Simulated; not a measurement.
Input (RI-MP2/def2-QZVPPD):
A basis named .json is the Basis Set Exchange file of that set.

Input:
```yaml
crystal:
  periodic: [false, false, false]
  atoms:
    - {symbol: W, position_ang: [0.00337264, 0.00585587, -0.23953317]}
    - {symbol: Cl, position_ang: [2.14739496, 0.01666381, 0.55239464]}
    - {symbol: Cl, position_ang: [-2.16207586, -0.04215404, 0.49027918]}
basis:
  gaussian:
    orbitals: def2-QZVPPD.json
    fitting: {mean_field: def2-universal-jkfit, correlation: def2-QZVPPD-RIFIT.json}
total_charge: -1
magnetization: {spin_polarized: true, initial_magnetization: 5}
correlation: {method: mp2, electrons: outside_noble_gas}
```

Output:

```
Functional definition: HF
integrals: 0.28 GiB planned
483 factors; integrals over basis functions are off by at most 1.5e0 eV
627 factors; integrals over basis functions are off by at most 5.9e0 eV
mean field: 0.86 GiB planned
mean field evaluation 1: about -26816.6660 eV, gradient 1.4e1 eV
mean field evaluation 2: about -26818.6646 eV, gradient 8.2e0 eV
mean field evaluation 4: about -26819.2547 eV, gradient 1.4e0 eV
mean field evaluation 8: about -26819.2855 eV, gradient 2.5e-6 eV
mean field evaluation 16: about -26817.7236 eV, gradient 2.9e0 eV
mean field evaluation 32: about -26819.2689 eV, gradient 6.8e-1 eV
mean field evaluation 64: about -26815.8130 eV, gradient 7.2e0 eV
mean field -26819.28550763 eV, -985.5905636409 hartree, gradient 2.5e-6 eV, S^2 8.770473; 10 other end points of the search recorded, 0 dependent functions left out
14 core orbitals not correlated
reference -26819.28550763 eV, -985.5905636409 hartree; 13, 8 occupied and 215, 220 virtual orbitals, 627 factors
second order -15.19932028 eV of doubles, -0.00000000 eV of singles
Total energy: -26834.48482791 eV, -986.1491283586 hartree
```

This state (charge -1, sextet) is run at the relaxed geometry of the species with charge 0 and multiplicity 5.
